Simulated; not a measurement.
All-electron atom: Hs IV in [Rn] 5f13 6d5 7s1 (not the ground configuration).

All-electron calculation, scalar-relativistic Kohn-Sham, PBE, spin-polarised, spherical densities, point nucleus; open shells are filled with parallel spins first (spin-orbit coupling, left out, can overturn this in heavy ions). Program: a radial shooting solver on a logarithmic mesh with Libxc functionals.

Energy parts (Ry):
part                        energy
total                  -85242.9840
kinetic                110942.0048
electron-nucleus      -225291.0394
Hartree                 30378.8752
exchange-correlation    -1272.8246

Orbitals (lengths in bohr, moments of r in powers of bohr; r(90%) holds 90 % of the orbital's charge):
1s up: occ. 1; eigenvalue (Ry) -12877.08; <1/r> 173.9; r(90%) 0.0198; <r> 0.01044; <r^4> 7.694e-08
1s down: occ. 1; eigenvalue (Ry) -12877.08; <1/r> 173.9; r(90%) 0.0198; <r> 0.01044; <r^4> 7.694e-08
2s up: occ. 1; eigenvalue (Ry) -2577.619; <1/r> 40.92; r(90%) 0.0693; <r> 0.04387; <r^4> 9.620e-06
2s down: occ. 1; eigenvalue (Ry) -2577.605; <1/r> 40.92; r(90%) 0.0693; <r> 0.04387; <r^4> 9.620e-06
2p up: occ. 3; eigenvalue (Ry) -1974.380; <1/r> 29.84; r(90%) 0.0717; <r> 0.04359; <r^4> 0.00001108
2p down: occ. 3; eigenvalue (Ry) -1974.367; <1/r> 29.84; r(90%) 0.0717; <r> 0.04359; <r^4> 0.00001108
3s up: occ. 1; eigenvalue (Ry) -685.2168; <1/r> 14.66; r(90%) 0.169; <r> 0.1142; <r^4> 0.0003417
3s down: occ. 1; eigenvalue (Ry) -685.1947; <1/r> 14.66; r(90%) 0.169; <r> 0.1142; <r^4> 0.0003417
3p up: occ. 3; eigenvalue (Ry) -523.6721; <1/r> 11.65; r(90%) 0.185; <r> 0.1232; <r^4> 0.0004875
3p down: occ. 3; eigenvalue (Ry) -523.6480; <1/r> 11.65; r(90%) 0.185; <r> 0.1232; <r^4> 0.0004875
3d up: occ. 5; eigenvalue (Ry) -420.3161; <1/r> 10.55; r(90%) 0.175; <r> 0.1133; <r^4> 0.0003892
3d down: occ. 5; eigenvalue (Ry) -420.2914; <1/r> 10.55; r(90%) 0.175; <r> 0.1133; <r^4> 0.0003892
4s up: occ. 1; eigenvalue (Ry) -193.3826; <1/r> 6.403; r(90%) 0.349; <r> 0.2441; <r^4> 0.006447
4s down: occ. 1; eigenvalue (Ry) -193.3600; <1/r> 6.402; r(90%) 0.349; <r> 0.2441; <r^4> 0.006447
4p up: occ. 3; eigenvalue (Ry) -141.1514; <1/r> 5.268; r(90%) 0.392; <r> 0.2720; <r^4> 0.01019
4p down: occ. 3; eigenvalue (Ry) -141.1322; <1/r> 5.268; r(90%) 0.392; <r> 0.2720; <r^4> 0.01018
4d up: occ. 5; eigenvalue (Ry) -101.7789; <1/r> 4.727; r(90%) 0.413; <r> 0.2808; <r^4> 0.01241
4d down: occ. 5; eigenvalue (Ry) -101.7564; <1/r> 4.727; r(90%) 0.413; <r> 0.2808; <r^4> 0.01240
4f up: occ. 7; eigenvalue (Ry) -64.11102; <1/r> 4.376; r(90%) 0.408; <r> 0.2679; <r^4> 0.01162
4f down: occ. 7; eigenvalue (Ry) -64.08296; <1/r> 4.376; r(90%) 0.408; <r> 0.2679; <r^4> 0.01161
5s up: occ. 1; eigenvalue (Ry) -50.18595; <1/r> 3.009; r(90%) 0.683; <r> 0.4857; <r^4> 0.09651
5s down: occ. 1; eigenvalue (Ry) -50.11344; <1/r> 3.010; r(90%) 0.683; <r> 0.4857; <r^4> 0.09645
5p up: occ. 3; eigenvalue (Ry) -33.04049; <1/r> 2.480; r(90%) 0.792; <r> 0.5594; <r^4> 0.1737
5p down: occ. 3; eigenvalue (Ry) -32.96053; <1/r> 2.481; r(90%) 0.792; <r> 0.5594; <r^4> 0.1735
5d up: occ. 5; eigenvalue (Ry) -18.95609; <1/r> 2.110; r(90%) 0.916; <r> 0.6349; <r^4> 0.3071
5d down: occ. 5; eigenvalue (Ry) -18.87182; <1/r> 2.111; r(90%) 0.915; <r> 0.6345; <r^4> 0.3056
5f up: occ. 7; eigenvalue (Ry) -5.99953; <1/r> 1.648; r(90%) 1.20; <r> 0.7897; <r^4> 0.9230
5f down: occ. 6; eigenvalue (Ry) -5.88956; <1/r> 1.657; r(90%) 1.19; <r> 0.7843; <r^4> 0.8838
6s up: occ. 1; eigenvalue (Ry) -10.49444; <1/r> 1.339; r(90%) 1.43; <r> 1.013; <r^4> 1.840
6s down: occ. 1; eigenvalue (Ry) -10.34044; <1/r> 1.349; r(90%) 1.42; <r> 1.007; <r^4> 1.787
6p up: occ. 3; eigenvalue (Ry) -6.08995; <1/r> 1.031; r(90%) 1.81; <r> 1.266; <r^4> 4.643
6p down: occ. 3; eigenvalue (Ry) -5.84990; <1/r> 1.045; r(90%) 1.79; <r> 1.253; <r^4> 4.473
6d up: occ. 5; eigenvalue (Ry) -2.73138; <1/r> 0.7255; r(90%) 2.57; <r> 1.751; <r^4> 18.68
6d down: occ. 0; eigenvalue (Ry) -2.42164; <1/r> 0.7283; r(90%) 2.59; <r> 1.755; <r^4> 19.40
7s up: occ. 1; eigenvalue (Ry) -2.62127; <1/r> 0.5546; r(90%) 3.25; <r> 2.303; <r^4> 48.88
7s down: occ. 0; eigenvalue (Ry) -2.33370; <1/r> 0.5424; r(90%) 3.31; <r> 2.342; <r^4> 52.69

The highest occupied level is 7s up at -35.664 eV. Summed over all electrons, <r^2> = 55.80 bohr^2, which gives a Langevin (diamagnetic) susceptibility term of -44.2 x 10^-6 cm^3/mol. Spin moment in Bohr magnetons: 7.

Time and hardware: the run behind this needed 0.53 s (wall time) on one thread (processor not recorded).
